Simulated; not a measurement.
Reaction (hydrogenolysis of a C–O bond): `C=[C](O)[Al]([F])[F]` + H₂ → `C=[CH][Al]([F])[F]` + H₂O

Gas-phase electronic energies from the program, PBE0-D4/def2-TZVP geometries. CBS: MP2 limit from def2 TZ/QZ plus the TZ coupled-cluster correction, frozen cores. This one scheme is used for every species. DFT in def2-TZVPP. B3LYP here is the variant with VWN-RPA as its local correlation; programs differ in this. Each species was taken in one conformer, which may not be the lowest.

```json
{"level": "PBE-D4", "ΔE (kJ/mol)": "-69.6", "difference from CCSD(T)/CBS": "24.0"}
{"level": "B3LYP-D4", "ΔE (kJ/mol)": "-79.9", "difference from CCSD(T)/CBS": "13.7"}
{"level": "PBE", "ΔE (kJ/mol)": "-72.8", "difference from CCSD(T)/CBS": "20.8"}
{"level": "r2SCAN", "ΔE (kJ/mol)": "-74.7", "difference from CCSD(T)/CBS": "18.9"}
{"level": "B3LYP", "ΔE (kJ/mol)": "-85.0", "difference from CCSD(T)/CBS": "8.6"}
{"level": "HF/def2-TZVPP", "ΔE (kJ/mol)": "-107.2", "difference from CCSD(T)/CBS": "-13.6"}
{"level": "CCSD/def2-TZVPP", "ΔE (kJ/mol)": "-96.6", "difference from CCSD(T)/CBS": "-3.0"}
{"level": "MP2/def2-QZVPP", "ΔE (kJ/mol)": "-92.8", "difference from CCSD(T)/CBS": "0.8"}
{"level": "HF/CBS(def2)", "ΔE (kJ/mol)": "-107.5", "difference from CCSD(T)/CBS": "-13.9"}
{"level": "MP2/CBS(def2)", "ΔE (kJ/mol)": "-93.8", "difference from CCSD(T)/CBS": "-0.2"}
{"level": "CCSD(T)/CBS", "ΔE (kJ/mol)": "-93.6", "difference from CCSD(T)/CBS": "0"}
```

Largest T1 diagnostic among the species: 0.014.

From PBE to PBE0 (25 % exact exchange), in def2-TZVPP and without D4, ΔE moves by −10.8 kJ/mol. In def2-TZVPP, CCSD(T) changes the Hartree–Fock value by +16.1 kJ/mol (the triples alone add +5.5 kJ/mol) and MP2 changes it by +16.0 kJ/mol. The D4 term adds +5.1 kJ/mol with B3LYP and +2.7 kJ/mol with PBE0; it sums over pairs of atoms, weighted by their polarisabilities, and B3LYP, whose exchange is more repulsive, gets the larger term.

CCSD(T)/CBS has its own doubt, a few kJ/mol and more with outer-core shells, so smaller differences from it don't rank the levels.

Wall-clock times of runs on species here (2 to 9 atoms): CCSD(T)/def2-QZVPP single point (2 runs), 0.15 to 1.4 s each on 2 threads; PBE0-D4/def2-TZVP vibrational analysis (3 runs), 0.15 s to 1.9 min each on 2 threads; PBE0-D4/def2-TZVPP single point (4 runs), 0.05 to 3 s each on 2 to 4 threads; B3LYP-D4/def2-TZVPP single point (4 runs), 0.1 to 4.3 s each on 2 to 4 threads; MP2/def2-QZVPP single point (2 runs), 14 to 20 s each on 2 to 4 threads; CCSD(T)/def2-TZVPP single point (4 runs), 0.1 s to 2.1 min each on 2 to 4 threads. The processor was Arm Neoverse V2 (where recorded). Some hosts were shared with other jobs. The program was a development build.
